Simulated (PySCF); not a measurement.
Cartesian coordinates in Å; atom numbers follow the order of the lines, from 1:
```xyz
19

C    -1.581    3.125   -0.632
C    -1.673    1.808   -0.872
C    -0.758    0.822   -0.338
C    -0.853   -0.501   -0.581
C     0.053   -1.522   -0.057
C    -0.123   -2.828   -0.359
C     1.134   -1.106    0.789
C     2.042   -0.734    1.505
C     3.132   -0.303    2.362
H    -0.784    3.530   -0.001
H    -2.294    3.836   -1.056
H    -2.483    1.433   -1.509
H     0.057    1.181    0.302
H    -1.664   -0.872   -1.219
H     0.549   -3.595    0.029
H    -0.948   -3.143   -1.003
H     3.719   -1.163    2.721
H     3.818    0.370    1.823
H     2.755    0.239    3.243
```

Level of theory: geometry: PBE0-D3(BJ)/def2-SVP, PBE0/pcSseg-1 with gauge-including orbitals, in PySCF (averaged over atoms made equivalent by symmetry, fast rotation or ring inversion, non-relativistic Hamiltonian, no solvent, one computed conformer).

δ = σ(ref) − σ, references computed at the same level: 13C (σref 184.41) against TMS.

Problem. Do the 13C shifts follow the atomic charges (in e)? Tabulate both.

Solution. 
```json
{"atoms": "C2", "hybridisation": "sp2", "δ (ppm)": "145.1", "σ para (ppm)": "-215", "Hirshfeld": "-0.05", "IAO": "-0.13", "Mulliken": "-0.19", "ESP-fitted": "-0.10"}
{"atoms": "C3", "hybridisation": "sp2", "δ (ppm)": "141.1", "σ para (ppm)": "-214", "Hirshfeld": "-0.05", "IAO": "-0.14", "Mulliken": "-0.09", "ESP-fitted": "+0.01"}
{"atoms": "C4", "hybridisation": "sp2", "δ (ppm)": "140.8", "σ para (ppm)": "-213", "Hirshfeld": "-0.05", "IAO": "-0.14", "Mulliken": "-0.06", "ESP-fitted": "-0.46"}
{"atoms": "C5", "hybridisation": "sp2", "δ (ppm)": "137.7", "σ para (ppm)": "-216", "Hirshfeld": "+0.01", "IAO": "+0.00", "Mulliken": "-0.46", "ESP-fitted": "+0.55"}
{"atoms": "C6", "hybridisation": "sp2", "δ (ppm)": "132.7", "σ para (ppm)": "-198", "Hirshfeld": "-0.09", "IAO": "-0.30", "Mulliken": "-0.05", "ESP-fitted": "-0.59"}
{"atoms": "C1", "hybridisation": "sp2", "δ (ppm)": "127.0", "σ para (ppm)": "-197", "Hirshfeld": "-0.10", "IAO": "-0.31", "Mulliken": "-0.15", "ESP-fitted": "-0.48"}
{"atoms": "C8", "hybridisation": "sp", "δ (ppm)": "97.0", "σ para (ppm)": "-181", "Hirshfeld": "-0.04", "IAO": "-0.04", "Mulliken": "-0.26", "ESP-fitted": "+0.28"}
{"atoms": "C7", "hybridisation": "sp", "δ (ppm)": "81.8", "σ para (ppm)": "-146", "Hirshfeld": "-0.06", "IAO": "-0.08", "Mulliken": "+0.25", "ESP-fitted": "-0.53"}
{"atoms": "C9", "hybridisation": "sp3", "δ (ppm)": "5.4", "σ para (ppm)": "-74", "Hirshfeld": "-0.09", "IAO": "-0.43", "Mulliken": "-0.22", "ESP-fitted": "-0.53"}
```

Correlation coefficients of δ with charge over these carbons: Hirshfeld +0.43, IAO +0.49, Mulliken -0.08, ESP-fitted +0.32; with the paramagnetic shielding -0.99. Among the 6 sp2 carbons alone: Hirshfeld +0.61, IAO +0.68, Mulliken -0.05, ESP-fitted +0.40. With so few points, grouped by hybridisation, these coefficients are fragile. Charge is one influence among several: hybridisation and low-lying excitations act through the paramagnetic term.

Shifts are as computed. Against solution values, carbons near 30 ppm lie about +2 ppm off and those near 130 ppm about +5 ppm. Of 1211 compounds with measured shifts, 218 miss one by over three times the rms of a fit or turn the order of signals round; such compounds aren't used in these exercises.

The PBE0/pcSseg-1 NMR shielding run behind this (19 atoms in its input) took 60 s (wall time) on one thread of Arm Neoverse N1, with a peak memory of 1 GiB. The host was shared with other jobs, which can slow a run.
